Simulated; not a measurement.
Mo(CH)F3 (CHF₃Mo). Total charge 0; singlet. Geometry PBE-D4/def2-SVP.

```xyz
6

Mo   -0.091    0.410   -0.324
C     0.206   -0.920    0.731
H     0.393   -1.773    1.401
F    -1.301   -0.256   -1.567
F     1.581    0.814   -1.028
F    -0.789    1.725    0.788
```

In the def2 sets Mo takes a core potential; there is no spin–orbit coupling. LC-ωPBE has ω = 0.4 bohr⁻¹. The restricted singlet is unstable towards broken spin symmetry at other levels; at r2SCAN-D4/def2-TZVPD, PBE0-D4/def2-SVP, PBE0-D4/def2-TZVPD, CAM-B3LYP-D4/def2-TZVP and others this wasn't settled.

(1) Estimate the orbital energies around the gap (eV) with r2SCAN-D4/def2-TZVPD, PBE0-D4/def2-SVP, PBE0-D4/def2-TZVPD, CAM-B3LYP-D4/def2-TZVP, LC-ωPBE/def2-TZVP.

Answers

(1) 
| orbital | r2SCAN-D4/def2-TZVPD | PBE0-D4/def2-SVP | PBE0-D4/def2-TZVPD | CAM-B3LYP-D4/def2-TZVP | LC-ωPBE/def2-TZVP |
| --- | --- | --- | --- | --- | --- |
| HOMO−9 | -12.26 | -13.63 | -13.73 | -15.24 | -16.56 |
| HOMO−8 | -11.61 | -13.07 | -13.16 | -14.76 | -16.13 |
| HOMO−7 | -11.61 | -13.07 | -13.16 | -14.76 | -16.13 |
| HOMO−6 | -11.18 | -12.61 | -12.70 | -14.27 | -15.58 |
| HOMO−5 | -10.83 | -12.16 | -12.29 | -13.82 | -15.11 |
| HOMO−4 | -10.83 | -12.16 | -12.29 | -13.82 | -15.11 |
| HOMO−3 | -10.71 | -11.99 | -12.14 | -13.64 | -14.91 |
| HOMO−2 | -10.30 | -11.63 | -11.66 | -13.16 | -14.49 |
| HOMO−1 | -7.17 | -8.28 | -8.29 | -9.68 | -10.99 |
| HOMO | -7.16 | -8.28 | -8.29 | -9.68 | -10.99 |
| LUMO | -3.43 | -2.58 | -2.62 | -1.50 | -0.21 |
| LUMO+1 | -3.43 | -2.58 | -2.62 | -1.50 | -0.21 |
| LUMO+2 | -1.85 | -1.18 | -1.25 | -0.28 | 0.95 |
| LUMO+3 | -1.55 | -0.79 | -0.91 | 0.15 | 1.35 |
| LUMO+4 | -1.55 | -0.79 | -0.91 | 0.15 | 1.35 |
| LUMO+5 | -0.38 | -0.04 | -0.28 | 0.40 | 1.52 |

Wall times with 6 atoms in the input: PBE0-D4/def2-SVP single point, 0.9 s; LC-wPBE/def2-TZVP single point, 1.7 s; CAM-B3LYP-D4/def2-TZVP single point, 2 s; PBE0-D4/def2-TZVPD single point, 2.3 s; r2SCAN-D4/def2-TZVPD single point, 3.8 s. They ran on 4 threads of Arm Neoverse V2. Launch command: `dft run in.yaml --threads 4 --pin off --events-out ev --progress --plain --max-ram 3916MiB`. This isn't a like-for-like benchmark. The hosts were shared, so the times are rough. The program was a development build.
